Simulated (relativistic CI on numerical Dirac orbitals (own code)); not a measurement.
Inner-shell lines of Fm LXXXVIII

Method of calculation: Dirac-Coulomb-Breit CI, KLI orbitals optimised for each configuration, model QED (radiative potential, 1s self-energy scaled to tabulated hydrogen-like ionisation energies), unscaled Slater integrals (own radial code, finite nucleus).

Configuration list (outside the closed core 1s2 2s2): 2p6.3s2.3p, 2p5.3s2.3p.3d, 2p5.3s2.3p.4s, 2p5.3s2.3p.4d, 2p5.3s.3p2.4s, 2p6.3s.3p2. Levels of other configurations are missing.

The table holds the strongest lines. The upper levels have an inner-shell vacancy. Auger decay, open to those above the ionisation limit, is not computed, and radiative decays to configurations outside the model are missing too. Absolute energies can be off by a few tenths of a per cent, so close lines can change order. LS names give the leading component, which can be well under half, for lower levels too. Brackets number the levels in order of energy.

| E (eV) | Upper | Lower | A (s⁻¹) | gA (s⁻¹) |
| --- | --- | --- | --- | --- |
| 17403.1 | 2p5.3s2.3p.3d 2D_5/2 [47] | 2p6.3s2.3p 2P°_3/2 [3] | 2.99e+15 | 1.79e+16 |
| 17411.7 | 2p5.3s2.3p.3d 2P_1/2 [24] | 2p6.3s2.3p 2P°_1/2 [1] | 9.63e+15 | 1.93e+16 |
| 17417.6 | 2p5.3s2.3p.3d 2D_3/2 [25] | 2p6.3s2.3p 2P°_1/2 [1] | 9.52e+15 | 3.81e+16 |
| 17429.9 | 2p5.3s2.3p.3d 2D_5/2 [49] | 2p6.3s2.3p 2P°_3/2 [3] | 5.55e+15 | 3.33e+16 |
| 17435.7 | 2p5.3s2.3p.3d 2P_3/2 [50] | 2p6.3s2.3p 2P°_3/2 [3] | 9.17e+15 | 3.67e+16 |
| 17440.7 | 2p5.3s2.3p.3d 2S_1/2 [51] | 2p6.3s2.3p 2P°_3/2 [3] | 8.79e+15 | 1.76e+16 |
| 17480.0 | 2p5.3s2.3p.3d 2D_5/2 [52] | 2p6.3s2.3p 2P°_3/2 [3] | 8.65e+14 | 5.19e+15 |
| 22747.8 | 2p5.3s2.3p.4d 2D_3/2 [75] | 2p6.3s2.3p 2P°_1/2 [1] | 2.47e+15 | 9.90e+15 |
| 22759.8 | 2p5.3s2.3p.4d 2D_5/2 [135] | 2p6.3s2.3p 2P°_3/2 [3] | 1.10e+15 | 6.58e+15 |
| 22764.6 | 2p5.3s2.3p.4d 2P_3/2 [136] | 2p6.3s2.3p 2P°_3/2 [3] | 1.62e+15 | 6.47e+15 |
| 22777.6 | 2p5.3s2.3p.4d 2D_5/2 [142] | 2p6.3s2.3p 2P°_3/2 [3] | 1.01e+15 | 6.05e+15 |
| 22951.5 | 2p5.3s2.3p.3d 2D_3/2 [77] | 2p6.3s2.3p 2P°_1/2 [1] | 5.75e+15 | 2.30e+16 |
| 22984.6 | 2p5.3s2.3p.3d 2P_1/2 [78] | 2p6.3s2.3p 2P°_1/2 [1] | 7.25e+15 | 1.45e+16 |
| 22985.0 | 2p5.3s2.3p.3d 2P_3/2 [148] | 2p6.3s2.3p 2P°_3/2 [3] | 6.82e+15 | 2.73e+16 |
| 22992.8 | 2p5.3s2.3p.3d 2D_5/2 [149] | 2p6.3s2.3p 2P°_3/2 [3] | 7.17e+15 | 4.30e+16 |
| 22994.2 | 2p5.3s2.3p.3d 4P_1/2 [150] | 2p6.3s2.3p 2P°_3/2 [3] | 7.28e+15 | 1.46e+16 |
| 23025.2 | 2p5.3s2.3p.3d 2D_3/2 [79] | 2p6.3s2.3p 2P°_1/2 [1] | 1.52e+15 | 6.09e+15 |
| 28509.7 | 2p5.3s2.3p.4d 2D_3/2 [185] | 2p6.3s2.3p 2P°_1/2 [1] | 1.47e+15 | 5.89e+15 |
| 28547.5 | 2p5.3s2.3p.4d 2P_3/2 [215] | 2p6.3s2.3p 2P°_3/2 [3] | 2.18e+15 | 8.73e+15 |
| 28551.4 | 2p5.3s2.3p.4d 2D_5/2 [216] | 2p6.3s2.3p 2P°_3/2 [3] | 2.40e+15 | 1.44e+16 |

Cost: the calculation behind this took 0.69 s of wall time on one thread (processor not recorded).
